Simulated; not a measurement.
`C[SiH](N)BF` + `[F][In]([Cl])[SeH]` → `N[SiH](Cl)BF` + `[CH3][In]([F])[SeH]`  (redistribution)

Computed with an electronic-structure code on PBE0-D4/def2-TZVP structures; ΔE is electronic, products minus reactants. CCSD(T)/CBS adds triple-zeta CCSD(T) − MP2 to the extrapolated MP2 energy (def2 sets, frozen cores). Functionals use def2-TZVPP. B3LYP here is the variant with VWN-RPA as its local correlation; programs differ in this. Elements past krypton have def2 core potentials. For In, Se outer-core shells are correlated without core-valence functions, which leaves a few kJ/mol of doubt a bond. Scalar relativity is left out up to krypton. Each species was taken in one conformer, which may not be the lowest.

```tsv
level	ΔE (kJ/mol)
PBE-D4	-6.6
PBE0-D4	-2.9
B3LYP-D4	-3.4
B2PLYP	-4.1
HF/def2-TZVPP	12.3
MP2/def2-TZVPP	-10.0
SCS-MP2/def2-TZVPP	-6.3
CCSD/CBS(def2)	-2.3
```

Q: What does CCSD(T)/CBS give? (An estimate is asked.)

A: The calculation gave: -3.9 kJ/mol. The listed levels differ from it by -2.7, 1.0, 0.5, -0.2, 16.2, -6.1, -2.4, 1.6 kJ/mol.

Largest T1 diagnostic among the species: 0.013.

From PBE to PBE0 (25 % exact exchange), in def2-TZVPP and without D4, ΔE moves by +3.7 kJ/mol. In def2-TZVPP, CCSD(T) changes the Hartree–Fock value by −16.6 kJ/mol (the triples alone add −1.6 kJ/mol) and MP2 changes it by −22.2 kJ/mol.

CCSD(T)/CBS has its own doubt, a few kJ/mol and more with outer-core shells, so smaller differences from it don't rank the levels.

Wall-clock times of runs on species here (5 to 12 atoms): PBE-D4/def2-TZVPP single point (4 runs), 1.6 to 7 s each; B3LYP-D4/def2-TZVPP single point (4 runs), 3.2 to 11 s each; PBE0-D4/def2-TZVP relaxation (4 runs), 17 s to 1.9 min each; CCSD(T)/def2-TZVPP single point (4 runs), 57 s to 4.5 min each. They ran on 4 threads of AMD EPYC 7571 or Arm Neoverse V1 (where recorded). Some hosts were shared, and the program was a development build.
